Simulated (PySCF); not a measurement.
Isomers of C5H13O2P, mass 136.065 u with the commonest isotopes. The calculation used PBE0-D3(BJ)/def2-SVP geometry optimisation, gas phase (PySCF 2.14.0). One conformer each, none proved a minimum here; rigid rotors.

Question: Order these by radius of gyration √(Σ m r²/M), largest first.
A. `[CH3:1][CH2:2][P@H:3](=[O:4])[CH2:5][CH2:6][CH2:7][OH:8]` with C1–C2–P3–O4 56°, C2–P3–C5–C6 -170°, P3–C5–C6–C7 -48°, C5–C6–C7–O8 -43°, C6–C7–O8–H 86°
B. `[CH3:1][CH2:2][CH2:3][P@@:4]([CH3:5])(=[O:6])[CH2:7][OH:8]` with C1–C2–C3–P4 -173°, C2–C3–P4–C5 -80°, C3–P4–C7–O8 -83°, P4–C7–O8–H -35°
C. `[CH3:1][O:2][CH2:3][CH2:4][PH:5][CH2:6][O:7][CH3:8]` with C1–O2–C3–C4 -175°, O2–C3–C4–P5 61°, C3–C4–P5–C6 -91°, C4–P5–C6–O7 173°, P5–C6–O7–C8 68°
D. `[CH3:1][CH2:2][P@:3]([CH3:4])(=[O:5])[CH2:6][O:7][CH3:8]` with C1–C2–P3–C4 175°, C2–P3–C6–O7 -54°, P3–C6–O7–C8 -179°

Answer: C (2.361 Å), B (2.160 Å), A (2.098 Å), D (2.074 Å).

Question: Order these by rotational constant B, largest first.
A. `[CH3:1][CH2:2][CH2:3][P@@:4]([CH3:5])(=[O:6])[CH2:7][OH:8]` with C1–C2–C3–P4 -173°, C2–C3–P4–C5 -80°, C3–P4–C7–O8 -83°, P4–C7–O8–H -35°
B. `[CH3:1][CH2:2][P@:3]([CH3:4])(=[O:5])[CH2:6][O:7][CH3:8]` with C1–C2–P3–C4 175°, C2–P3–C6–O7 -54°, P3–C6–O7–C8 -179°
C. `[CH3:1][O:2][CH2:3][CH2:4][PH:5][CH2:6][O:7][CH3:8]` with C1–O2–C3–C4 -175°, O2–C3–C4–P5 61°, C3–C4–P5–C6 -91°, C4–P5–C6–O7 173°, P5–C6–O7–C8 68°

Answer: B (1208 MHz), A (1027 MHz), C (824.7 MHz).

Question: Order these by rotational constant A, largest first.
A. `[CH3:1][O:2][CH2:3][CH2:4][PH:5][CH2:6][O:7][CH3:8]` with C1–O2–C3–C4 -175°, O2–C3–C4–P5 61°, C3–C4–P5–C6 -91°, C4–P5–C6–O7 173°, P5–C6–O7–C8 68°
B. `[CH3:1][CH2:2][P@:3]([CH3:4])(=[O:5])[CH2:6][O:7][CH3:8]` with C1–C2–P3–C4 175°, C2–P3–C6–O7 -54°, P3–C6–O7–C8 -179°
C. `[CH3:1][CH2:2][CH2:3][P@@:4]([CH3:5])(=[O:6])[CH2:7][OH:8]` with C1–C2–C3–P4 -173°, C2–C3–P4–C5 -80°, C3–P4–C7–O8 -83°, P4–C7–O8–H -35°
D. `[CH3:1][CH2:2][P@H:3](=[O:4])[CH2:5][CH2:6][CH2:7][OH:8]` with C1–C2–P3–O4 56°, C2–P3–C5–C6 -170°, P3–C5–C6–C7 -48°, C5–C6–C7–O8 -43°, C6–C7–O8–H 86°

Answer: D (3002 MHz), A (2920 MHz), C (2410 MHz), B (2103 MHz).

```tsv
SMILES	point group	Ia (u·Å²)	Ib (u·Å²)	Ic (u·Å²)	κ	μa (D)	μb (D)	μc (D)
CCC[P@@](C)(=O)CO	C1	209.67	492.31	567.87	-0.82	1.50	2.16	3.17
CC[P@](C)(=O)COC	C1	240.33	418.22	511.75	-0.60	3.30	0.87	2.01
CC[P@H](=O)CCCO	C1	168.35	494.74	534.44	-0.93	2.89	4.08	0.79
COCCPCOC	C1	173.09	612.81	731.25	-0.88	1.37	1.18	1.00
```

Timing: 4 timed runs behind this (PBE0-D3(BJ)/def2-SVP geometry optimisation; inputs of 21 atoms) needed 2.6 to 4.9 min of wall time each, on one thread of various Arm Neoverse and Intel Xeon processors. The hosts were shared with other jobs, which can slow a run.
